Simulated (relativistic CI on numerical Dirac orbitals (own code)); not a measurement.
Energy levels of Bk2+

Method of calculation: Dirac-Coulomb-Breit CI, separate exchange-only KLI orbitals for each configuration, a model potential for QED, valence Slater integrals scaled by 0.75 (own radial code, finite nucleus).

Configurations in the expansion (outside the closed core [Rn]): 5f9.

The lowest level is 5f9 6H°_15/2, with 69 % of that term; Hund's rules for 5f9 give 6H° with J = 15/2, in agreement.

| No. | Configuration | Term | J | E (cm⁻¹) | % | jj configuration (%) |
| --- | --- | --- | --- | --- | --- | --- |
| 1 | 5f9 | 6H° | 15/2 | 0.0 | 69 | 5f7/2^3 (63) |
| 2 | 5f9 | 4F° | 9/2 | 5981.8 | 41 | 5f7/2^3 (72) |
| 3 | 5f9 | 6F° | 11/2 | 6138.7 | 39 | 5f7/2^3 (57) |
| 4 | 5f9 | 6H° | 13/2 | 6603.7 | 82 | 5f5/2^5 5f7/2^4 (74) |
| 5 | 5f9 | 6H° | 11/2 | 9896.9 | 41 | 5f5/2^5 5f7/2^4 (64) |
| 6 | 5f9 | 4D° | 3/2 | 10752.0 | 32 | 5f7/2^3 (75) |
| 7 | 5f9 | 6H° | 9/2 | 10940.3 | 48 | 5f5/2^5 5f7/2^4 (68) |
| 8 | 5f9 | 6F° | 7/2 | 11568.8 | 53 | 5f5/2^5 5f7/2^4 (76) |
| 9 | 5f9 | 6H° | 7/2 | 12266.1 | 46 | 5f5/2^4 5f7/2^5 (35) |
| 10 | 5f9 | 2K° | 15/2 | 12694.6 | 26 | 5f5/2^5 5f7/2^4 (54) |
| 11 | 5f9 | 6H° | 5/2 | 13120.6 | 34 | 5f5/2^5 5f7/2^4 (34) |
| 12 | 5f9 | 6F° | 5/2 | 14086.2 | 48 | 5f5/2^5 5f7/2^4 (61) |
| 13 | 5f9 | 6F° | 1/2 | 14477.0 | 53 | 5f5/2^5 5f7/2^4 (77) |
| 14 | 5f9 | 4K° | 17/2 | 16612.5 | 46 | 5f5/2^5 5f7/2^4 (98) |
| 15 | 5f9 | 4M° | 21/2 | 17264.0 | 75 | 5f5/2^5 5f7/2^4 (87) |
| 16 | 5f9 | 4L° | 19/2 | 17779.0 | 52 | 5f5/2^5 5f7/2^4 (90) |
| 17 | 5f9 | 6F° | 9/2 | 18592.4 | 36 | 5f5/2^4 5f7/2^5 (60) |
| 18 | 5f9 | 4G° | 11/2 | 18657.6 | 41 | 5f5/2^4 5f7/2^5 (60) |
| 19 | 5f9 | 4I° | 13/2 | 18991.5 | 32 | 5f5/2^5 5f7/2^4 (75) |
| 20 | 5f9 | 4P° | 5/2 | 19026.2 | 38 | 5f5/2^5 5f7/2^4 (45) |
| 21 | 5f9 | 6F° | 3/2 | 19830.8 | 43 | 5f5/2^4 5f7/2^5 (40) |
| 22 | 5f9 | 4D° | 7/2 | 20348.9 | 35 | 5f5/2^5 5f7/2^4 (42) |
| 23 | 5f9 | 4I° | 11/2 | 20695.2 | 33 | 5f5/2^5 5f7/2^4 (60) |
| 24 | 5f9 | 4F° | 9/2 | 21820.0 | 27 | 5f5/2^5 5f7/2^4 (64) |
| 25 | 5f9 | 4M° | 15/2 | 22388.8 | 26 | 5f5/2^5 5f7/2^4 (54) |
| 26 | 5f9 | 4I° | 9/2 | 23177.1 | 35 | 5f5/2^5 5f7/2^4 (69) |
| 27 | 5f9 | 4I° | 15/2 | 23543.0 | 30 | 5f5/2^4 5f7/2^5 (64) |
| 28 | 5f9 | 4F° | 3/2 | 23919.2 | 32 | 5f5/2^5 5f7/2^4 (63) |
| 29 | 5f9 | 4G° | 7/2 | 24153.6 | 34 | 5f5/2^5 5f7/2^4 (66) |
| 30 | 5f9 | 4D° | 5/2 | 24297.5 | 33 | 5f5/2^4 5f7/2^5 (59) |

Energies count from the lowest computed level; ° marks odd parity. Filled j subshells are mostly left out of the jj labels.

The mean weight of the leading LS term, summed over parents, in these 30 levels is 42 %, and that of the leading jj configuration (from the same eigenvectors) 63 %, so jj coupling describes them better and the LS labels are nominal.

One configuration and one scale for all Slater integrals: terms of lower spin can come out thousands of cm⁻¹ low, and their order can be wrong.

LS names give the leading component of a level, which can be under half, so a name can repeat, a term be missing and a line seem to break the LS rules.

Timing: the calculation behind this took 0.21 s (wall time) on one thread (processor not recorded).
